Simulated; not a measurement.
Reaction (ligand exchange at the Al–O bond): `CC[O][Al]([Cl])[Cl]` + CH₃SH → `C[S][Al]([Cl])[Cl]` + `CCO`

Program: an electronic-structure code. Geometries: PBE0-D4/def2-TZVP. ΔE: electronic, gas phase. CCSD(T)/CBS adds triple-zeta CCSD(T) − MP2 to the extrapolated MP2 energy (def2 sets, frozen cores). This one scheme is used for every species. DFT in def2-TZVPP. One conformer a species, not always the lowest.

`CC[O][Al]([Cl])[Cl]`:

```xyz
11

C     0.308    1.414   -0.780
C    -0.715    0.388   -0.351
O    -0.320   -0.245    0.844
Al    0.276   -1.746    1.250
Cl    0.537   -3.214   -0.201
Cl    0.756   -2.145    3.225
H    -0.031    1.937   -1.677
H     1.266    0.937   -1.005
H     0.468    2.149    0.011
H    -1.679    0.874   -0.168
H    -0.867   -0.349   -1.148
```

CH₃SH:

Z-matrix (Å, degrees):
```
C
S 1 1.806
H 1 1.089 2 111.5
H 1 1.089 2 111.5 3 -123.8
H 1 1.090 2 106.2 3 118.1
H 2 1.342 1 97.1 3 61.9
```

`C[S][Al]([Cl])[Cl]`:

Z-matrix (Å, degrees):
```
C
S 1 1.824
H 1 1.089 2 108.7
H 1 1.089 2 107.7 3 118.6
H 1 1.088 2 112.0 3 -121.1
Al 2 2.148 1 103.2 3 111.4
Cl 6 2.086 2 121.6 1 1.4
Cl 6 2.078 2 119.1 1 -179.0
```

`CCO`:

Z-matrix (Å, degrees):
```
C
C 1 1.513
H 1 1.092 2 110.6
H 1 1.093 2 110.8 3 120.4
H 1 1.095 2 111.1 3 -120.1
O 2 1.413 1 112.9 3 56.8
H 2 1.099 1 110.2 3 -178.8
H 2 1.093 1 110.3 3 -60.9
H 6 0.961 2 108.2 1 58.8
```

Question: Is it downhill or uphill in electronic energy at CCSD(T)/CBS, and by how much? (An estimate is asked.)

Answer: the program gave: Uphill: ΔE = +25.6 kJ/mol.

Question: What do these levels give: revPBE-D4, B97M-V, BHLYP-D4, BLYP, CAM-B3LYP, CCSD/def2-SVP? (Best estimate.)

Answer: The calculation gave: revPBE-D4 15.2, B97M-V 26.6, BHLYP-D4 32.3, BLYP 31.9, CAM-B3LYP 37.1, CCSD/def2-SVP 35.8 kJ/mol.

Largest T1 diagnostic among the species: 0.010.

Leaving LDA and LC-ωPBE aside and taking each functional with its dispersion term where it has one, the values, not all of them listed here, spread over 20.7 kJ/mol, from revPBE-D4 to CAM-B3LYP-D4. From BLYP to BHLYP (50 % exact exchange), in def2-TZVPP and without D4, ΔE moves by +3.5 kJ/mol.

Wall times of runs on species here (6 to 11 atoms): revPBE-D4/def2-TZVPP single point (4 runs), 0.3 to 8.6 s each on 2 to 4 threads; PBE0-D4/def2-TZVPP single point (4 runs), 0.35 to 17 s each on 2 to 4 threads; CAM-B3LYP-D4/def2-TZVPP single point (4 runs), 0.45 to 15 s each on 2 to 4 threads; LC-wPBE/def2-TZVPP single point (2 runs), 0.4 to 12 s each on 4 threads; PBE0-D4/def2-TZVP relaxation (4 runs), 2.7 to 98 s each on 2 to 4 threads; PBE0-D4/def2-TZVP vibrational analysis (4 runs), 7.5 s to 4.3 min each on 2 to 4 threads. They ran on various AMD EPYC and Intel Xeon processors (where recorded). Some hosts were shared with other jobs. The program was a development build.
